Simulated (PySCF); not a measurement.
Isomers of C8H16N2, mass 140.131 u with the commonest isotopes. Computed with PBE0/pcSseg-1 in PySCF (dipole) on a GFN2-xTB geometry, gas phase. One conformer each, none proved a minimum here; rigid rotors.

Task: Order these by radius of gyration √(Σ m r²/M), largest first.
A. `[CH2:1]=[CH:2][CH2:3][N:4](/[N:5]=[CH:6]/[CH3:7])[CH:8]([CH3:9])[CH3:10]` with C1–C2–C3–N4 122°, C2–C3–N4–N5 79°, C3–N4–N5–C6 9°, C3–N4–C8–C9 -145°
B. `[CH3:1][CH:2]([CH3:3])[N:4]([CH3:5])/[N:6]=[CH:7]/[CH:8]1[CH2:9][CH2:10]1` with C1–C2–N4–C5 -159°, C2–N4–N6–C7 162°, N6–C7–C8–C9 145°
C. `[CH2:1]=[CH:2]/[C:3]([CH2:4][C:5]([CH3:6])([CH3:7])[CH3:8])=[N:9]/[NH2:10]` with C1–C2–C3–C4 -7°, C2–C3–C4–C5 -93°, C3–N9–N10–H 159° and 21°

Result: B (2.587 Å), A (2.365 Å), C (2.253 Å).

Task: Order these by rotational constant A, smallest first.
A. `[CH2:1]=[CH:2]/[C:3]([CH2:4][C:5]([CH3:6])([CH3:7])[CH3:8])=[N:9]/[NH2:10]` with C1–C2–C3–C4 -7°, C2–C3–C4–C5 -93°, C3–N9–N10–H 159° and 21°
B. `[CH3:1][NH:2][N:3]([CH:4]1[CH2:5][CH2:6][CH2:7]1)[CH:8]1[CH2:9][CH2:10]1` with C1–N2–N3–C4 -153°, N2–N3–C4–C5 50°, N2–N3–C8–C9 -160°, N3–C4–C5–C6 133°, C4–C5–C6–C7 -15°, C5–C6–C7–C4 15°, N3–C8–C9–C10 108°
C. `[CH3:1][CH:2]([CH3:3])[N:4]([CH3:5])/[N:6]=[CH:7]/[CH:8]1[CH2:9][CH2:10]1` with C1–C2–N4–C5 -159°, C2–N4–N6–C7 162°, N6–C7–C8–C9 145°
D. `[CH2:1]=[CH:2][CH2:3][N:4](/[N:5]=[CH:6]/[CH3:7])[CH:8]([CH3:9])[CH3:10]` with C1–C2–C3–N4 122°, C2–C3–N4–N5 79°, C3–N4–N5–C6 9°, C3–N4–C8–C9 -145°

Result: D (1395 MHz), A (1519 MHz), B (1869 MHz), C (2564 MHz).

Task: Order these by dipole moment, smallest first.
A. `[CH3:1][CH:2]([CH3:3])[N:4]([CH3:5])/[N:6]=[CH:7]/[CH:8]1[CH2:9][CH2:10]1` with C1–C2–N4–C5 -159°, C2–N4–N6–C7 162°, N6–C7–C8–C9 145°
B. `[CH3:1][NH:2][N:3]([CH:4]1[CH2:5][CH2:6][CH2:7]1)[CH:8]1[CH2:9][CH2:10]1` with C1–N2–N3–C4 -153°, N2–N3–C4–C5 50°, N2–N3–C8–C9 -160°, N3–C4–C5–C6 133°, C4–C5–C6–C7 -15°, C5–C6–C7–C4 15°, N3–C8–C9–C10 108°
C. `[CH2:1]=[CH:2]/[C:3]([CH2:4][C:5]([CH3:6])([CH3:7])[CH3:8])=[N:9]/[NH2:10]` with C1–C2–C3–C4 -7°, C2–C3–C4–C5 -93°, C3–N9–N10–H 159° and 21°

Result: B (1.33 D), A (1.54 D), C (2.10 D).

```csv
SMILES,point group,Ia (u·Å²),Ib (u·Å²),Ic (u·Å²),κ,μa (D),μb (D),μc (D)
C=C/C(CC(C)(C)C)=N/N,C1,332.69,439.41,650.43,0.01,1.15,1.18,1.30
CNN(C1CCC1)C1CC1,C1,270.46,477.02,681.92,-0.44,1.04,0.25,0.79
C=CCN(/N=C/C)C(C)C,C1,362.36,489.97,714.85,-0.06,1.15,0.71,0.28
CC(C)N(C)/N=C/C1CC1,C1,197.10,812.65,866.60,-0.96,0.53,1.40,0.33
```

Cost: 4 timed runs behind this (PBE0/pcSseg-1 NMR shielding; inputs of 26 atoms) needed 63 s to 2.9 min of wall time each, on one thread of Arm Neoverse V1 or Arm Neoverse V2 (where recorded). Some hosts were shared with other jobs.
